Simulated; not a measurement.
Values are calculated unless marked as measured or tabulated.
Task: Ionisation of Cf, [Rn] 5f10 7s2, to Cf+, [Rn] 5f10 7s1, under several functionals. Scalar-relativistic Kohn-Sham, spin-polarised, spherical densities, point nucleus; open shells are filled with parallel spins first (spin-orbit coupling, left out, can overturn this in heavy ions); a radial shooting solver on a logarithmic mesh with Libxc functionals. The NIST Atomic Spectra Database gives 6.282 eV (measured). Rank these functionals by the error of their Delta-SCF ionisation energy: BP86; OLYP; PBEsol; RPBE; SOGGA.

Result: From best to worst: PBEsol 6.257 eV (-0.025); RPBE 6.195 eV (-0.087); SOGGA 6.128 eV (-0.154); BP86 6.439 eV (+0.157); OLYP 6.046 eV (-0.236). Open shells are spherical and high-spin; term and fine-structure splittings are not resolved. Spin-orbit splitting is averaged out at the scalar-relativistic level.

Cost: 10 timed runs behind this took 0.39 to 0.42 s of wall time each (median 0.41 s), on one thread of Arm Neoverse V2. The hosts were shared with other jobs.
